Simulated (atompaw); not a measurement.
**In (Z = 49) PAW (atompaw): all-electron and pseudo phase curves**

atompaw 4.2.0.5 input, output lines left out:

```
In 49
GGA-PBE loggrid 1500 logderivrange -10 5 376
5 5 4 0 0 0
5 1 1
0 0 0
c
c
c
v
v
c
c
v
v
c
v
2
1.95 1.65 1.60 1.15
n
n
y
-0.45
n
bloechl sinc
3 0 ultrasoft
```

The phase is arctan(r·u′/u) with u = r·R(r), unwrapped; energies in Ry, scanned from -10 to 5 Ry. A pole is an energy at which the radial function vanishes at the test radius. The pseudo phase is shifted by a multiple of π to meet the all-electron one at the reference energy, and phase errors are pseudo minus all-electron; the curves can meet again beyond the range given. Levels narrower than the energy grid can be missing from the lists of poles.

| channel | radius (bohr) | reference energy (Ry) | poles, all-electron | poles, pseudo | unbroken range about the reference energy with phases within 0.05 rad | phase error 1 Ry above the reference energy (rad) |
| --- | --- | --- | --- | --- | --- | --- |
| s | 1.96 | -0.56 | -8.05 | -8.05, 4.50 | the whole range | -0.007 |
| p | 1.96 | -0.19 | -5.43 | -5.43 | the whole range | -0.001 |
| d | 1.96 | -1.45 | -0.90 | -0.90 | the whole range | +0.000 |

Phases in the s channel:

| E (Ry) | all-electron | pseudo |
| --- | --- | --- |
| -10.00 | 1.378 | 1.377 |
| -9.76 | 1.372 | 1.372 |
| -9.52 | 1.366 | 1.365 |
| -9.28 | 1.357 | 1.356 |
| -9.04 | 1.344 | 1.344 |
| -8.80 | 1.324 | 1.323 |
| -8.56 | 1.278 | 1.277 |
| -8.32 | 1.022 | 1.020 |
| -8.08 | -1.539 | -1.539 |
| -7.84 | -1.683 | -1.683 |
| -7.60 | -1.720 | -1.721 |
| -7.36 | -1.740 | -1.740 |
| -7.12 | -1.752 | -1.753 |
| -6.88 | -1.763 | -1.763 |
| -6.64 | -1.771 | -1.772 |
| -6.40 | -1.779 | -1.780 |
| -6.16 | -1.787 | -1.788 |
| -5.92 | -1.795 | -1.796 |
| -5.68 | -1.802 | -1.803 |
| -5.44 | -1.810 | -1.811 |
| -5.20 | -1.819 | -1.820 |
| -4.96 | -1.828 | -1.829 |
| -4.72 | -1.837 | -1.838 |
| -4.48 | -1.847 | -1.849 |
| -4.24 | -1.859 | -1.860 |
| -4.00 | -1.871 | -1.872 |
| -3.76 | -1.884 | -1.885 |
| -3.52 | -1.899 | -1.901 |
| -3.28 | -1.916 | -1.917 |
| -3.04 | -1.935 | -1.937 |
| -2.80 | -1.957 | -1.958 |
| -2.56 | -1.982 | -1.984 |
| -2.32 | -2.012 | -2.013 |
| -2.08 | -2.047 | -2.048 |
| -1.84 | -2.089 | -2.090 |
| -1.60 | -2.141 | -2.142 |
| -1.36 | -2.206 | -2.207 |
| -1.12 | -2.289 | -2.290 |
| -0.88 | -2.397 | -2.398 |
| -0.64 | -2.541 | -2.541 |
| -0.40 | -2.729 | -2.730 |
| -0.16 | -2.970 | -2.971 |
| 0.08 | -3.249 | -3.252 |
| 0.32 | -3.529 | -3.535 |
| 0.56 | -3.773 | -3.782 |
| 0.80 | -3.966 | -3.977 |
| 1.04 | -4.113 | -4.124 |
| 1.28 | -4.223 | -4.236 |
| 1.52 | -4.309 | -4.322 |
| 1.76 | -4.375 | -4.389 |
| 2.00 | -4.428 | -4.443 |
| 2.24 | -4.472 | -4.488 |
| 2.48 | -4.508 | -4.525 |
| 2.72 | -4.539 | -4.557 |
| 2.96 | -4.565 | -4.585 |
| 3.20 | -4.588 | -4.609 |
| 3.44 | -4.608 | -4.632 |
| 3.68 | -4.626 | -4.652 |
| 3.92 | -4.643 | -4.671 |
| 4.16 | -4.657 | -4.688 |
| 4.40 | -4.671 | -4.705 |
| 4.64 | -4.683 | -4.722 |
| 4.88 | -4.695 | -4.739 |

Run time: the atompaw run behind this took 0.83 s (wall time) on one thread (processor not recorded).
